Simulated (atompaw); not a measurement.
**LDA (PW92) PAW (atompaw) dataset for tungsten, scalar-relativistic all-electron reference.**

- Element: W
- Generator: atompaw 4.2.0.5
- Type: PAW
- Functional: LDA (PW92)
- Relativity: scalar-relativistic
- Frozen core: [Kr] 4d10 4f14
- Valence charge: 14
- Reference configuration: 5s2 5p6 5d4 6s2 6p0
- Partial waves: 5s (bound): rc 1.95 bohr; 6s (bound): rc 1.70 bohr; 5p (bound): rc 1.85 bohr; 6p (bound, empty): rc 3.00 bohr; 5d (bound): rc 3.00 bohr; 5d channel at 1.85 Ry: rc 3.00 bohr
- Local potential: troulliermartins scheme with l = 3 at 0 Ry, radius 2.35 bohr
- Core correction: smooth core density matched at 1.90 bohr
- Augmentation charge: sinc compensation charge, radius 2.50 bohr; PAW radius 3.00 bohr; waves and projectors: custom polynom vanderbiltortho

All-electron outer shells of the reference configuration (LDA (PW92), scalar-relativistic, ld1.x):

```
shell  level (eV)  outermost node (bohr)  outermost maximum (bohr)
   4d     -238.25                   0.22                      0.45
   5s      -79.30                   0.53                      0.96
   5p      -43.39                   0.57                      1.09
   4f      -33.46                      –                      0.43
   6s       -5.90                   1.28                      2.64
   5d       -4.68                   0.63                      1.50
   6p       -1.46                   1.54                      3.75
```

Calculated quality:

```json
{
  "Cutoffs needed": "30 Ry and 45 Ry (the cutoffs (Ry, on a coarse ladder) from which the occupation-weighted sum of valence levels, in a spherical-Bessel basis at the reference potential, stays within 10 and 1 mRy of its value at 400 Ry)",
  "Ghost test": "no extra level below or beside the all-electron valence levels (s, p, d, f tested) (spherical-Bessel basis up to 400 Ry, 20 bohr box)",
  "Lowest eigenvalue of the overlap operator": "0.48 (p channel)",
  "Overlap eigenvalues printed by atompaw (projector basis)": "0.509, 0.757, 2.14, 8.14, 643, 1.88e+03",
  "Share of each valence orbital outside the PAW sphere": "5s 0 %, 6s 50 %, 5p 0 %, 6p 83 %, 5d 15 %"
}
```

Generation and tests took about 9.6 s on one core of a shared server CPU.
